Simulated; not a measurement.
The numbers below are computed, except where a source is named.
Problem. Species: Fr+. Configuration: [Rn] (the NIST ground configuration). Code: a radial shooting solver on a logarithmic mesh with Libxc functionals. Model: non-relativistic Kohn-Sham, PBEsol, spin-polarised, spherical densities, point nucleus; relativity is left out, which matters for an element this heavy. Some entries of the table are withheld. Estimate them.

orbital  occ.  eigenvalue (hartree)  r(max) (bohr)  <r> (bohr)
1s          2             -3284.608        0.01155     0.01739
2s          2             -562.0529        0.06258     0.07296
2p          6                   (1)        0.04846     0.06156
3s          2             -138.1675         0.1698      0.1825
3p          6             -128.7871         0.1593      0.1734
3d         10             -111.2542            (2)      0.1506
4s          2             -33.06414            (3)         (4)
4p          6             -28.83846         0.3709      0.3950
4d         10             -20.99057         0.3597      0.3945
4f         14             -10.21856         0.3103         (5)
5s          2              -6.68866         0.7878      0.8397
5p          6              -5.15018         0.8188      0.8851
5d         10              -2.53536         0.9037       1.022
6s          2              -1.01368          1.776       1.979
6p          6              -0.63780          1.998         (6)

Solution. 
(1) 2p eigenvalue (hartree): -542.6330
(2) 3d r(max) (bohr): 0.1245
(3) 4s r(max) (bohr): 0.3735
(4) 4s <r> (bohr): 0.3942
(5) 4f <r> (bohr): 0.3897
(6) 6p <r> (bohr): 2.289

Run time: the run behind this needed 0.33 s of wall time on one thread (processor not recorded).
